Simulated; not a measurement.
Values are calculated unless marked as measured or tabulated.
Species: the radium ion Ra11+. Configuration: [Xe] 4f14 5d9.

Code: a radial shooting solver on a logarithmic mesh with Libxc functionals. Model: scalar-relativistic Kohn-Sham, BLYP, spin-polarised, spherical densities, finite nucleus; open shells are filled with parallel spins first (spin-orbit coupling, left out, can overturn this in heavy ions); Fermi nuclear charge, rms radius 5.7211 fm.

Energy parts (eV):
| part | energy |
|---|---|
| total | -678442.61 |
| kinetic | 783603.18 |
| electron-nucleus | -1693190.42 |
| Hartree | 242895.35 |
| exchange-correlation | -11750.71 |

Orbitals (lengths in bohr, moments of r in powers of bohr):
[
 {"orbital": "1s up", "occ.": "1", "eigenvalue (eV)": "-104293.3", "<r^2>": "0.0002963", "<r>": "0.01457"},
 {"orbital": "1s down", "occ.": "1", "eigenvalue (eV)": "-104293.3", "<r^2>": "0.0002963", "<r>": "0.01457"},
 {"orbital": "2s up", "occ.": "1", "eigenvalue (eV)": "-19301.94", "<r^2>": "0.004453", "<r>": "0.06121"},
 {"orbital": "2s down", "occ.": "1", "eigenvalue (eV)": "-19301.76", "<r^2>": "0.004453", "<r>": "0.06121"},
 {"orbital": "2p up", "occ.": "3", "eigenvalue (eV)": "-16298.92", "<r^2>": "0.003895", "<r>": "0.05639"},
 {"orbital": "2p down", "occ.": "3", "eigenvalue (eV)": "-16298.77", "<r^2>": "0.003895", "<r>": "0.05639"},
 {"orbital": "3s up", "occ.": "1", "eigenvalue (eV)": "-4908.998", "<r^2>": "0.02853", "<r>": "0.1579"},
 {"orbital": "3s down", "occ.": "1", "eigenvalue (eV)": "-4908.921", "<r^2>": "0.02853", "<r>": "0.1579"},
 {"orbital": "3p up", "occ.": "3", "eigenvalue (eV)": "-4064.867", "<r^2>": "0.03012", "<r>": "0.1611"},
 {"orbital": "3p down", "occ.": "3", "eigenvalue (eV)": "-4064.782", "<r^2>": "0.03011", "<r>": "0.1611"},
 {"orbital": "3d up", "occ.": "5", "eigenvalue (eV)": "-3279.738", "<r^2>": "0.02501", "<r>": "0.1463"},
 {"orbital": "3d down", "occ.": "5", "eigenvalue (eV)": "-3279.601", "<r^2>": "0.02501", "<r>": "0.1463"},
 {"orbital": "4s up", "occ.": "1", "eigenvalue (eV)": "-1324.500", "<r^2>": "0.1333", "<r>": "0.3438"},
 {"orbital": "4s down", "occ.": "1", "eigenvalue (eV)": "-1324.327", "<r^2>": "0.1333", "<r>": "0.3438"},
 {"orbital": "4p up", "occ.": "3", "eigenvalue (eV)": "-1047.976", "<r^2>": "0.1541", "<r>": "0.3685"},
 {"orbital": "4p down", "occ.": "3", "eigenvalue (eV)": "-1047.815", "<r^2>": "0.1541", "<r>": "0.3684"},
 {"orbital": "4d up", "occ.": "5", "eigenvalue (eV)": "-752.0011", "<r^2>": "0.1696", "<r>": "0.3838"},
 {"orbital": "4d down", "occ.": "5", "eigenvalue (eV)": "-751.8137", "<r^2>": "0.1695", "<r>": "0.3837"},
 {"orbital": "4f up", "occ.": "7", "eigenvalue (eV)": "-432.1169", "<r^2>": "0.1759", "<r>": "0.3865"},
 {"orbital": "4f down", "occ.": "7", "eigenvalue (eV)": "-431.9048", "<r^2>": "0.1757", "<r>": "0.3863"},
 {"orbital": "5s up", "occ.": "1", "eigenvalue (eV)": "-398.2438", "<r^2>": "0.5876", "<r>": "0.7255"},
 {"orbital": "5s down", "occ.": "1", "eigenvalue (eV)": "-397.3844", "<r^2>": "0.5869", "<r>": "0.7251"},
 {"orbital": "5p up", "occ.": "3", "eigenvalue (eV)": "-314.1410", "<r^2>": "0.7377", "<r>": "0.8117"},
 {"orbital": "5p down", "occ.": "3", "eigenvalue (eV)": "-313.1559", "<r^2>": "0.7372", "<r>": "0.8114"},
 {"orbital": "5d up", "occ.": "5", "eigenvalue (eV)": "-220.3864", "<r^2>": "1.011", "<r>": "0.9465"},
 {"orbital": "5d down", "occ.": "4", "eigenvalue (eV)": "-219.3592", "<r^2>": "1.012", "<r>": "0.9469"}
]

The highest occupied level is 5d down at -219.36 eV. Summed over all electrons, <r^2> = 20.57 bohr^2, which gives a Langevin (diamagnetic) susceptibility term of -16.3 x 10^-6 cm^3/mol.

Run time: the calculation behind this took 0.29 s (wall time) on one thread (processor not recorded).
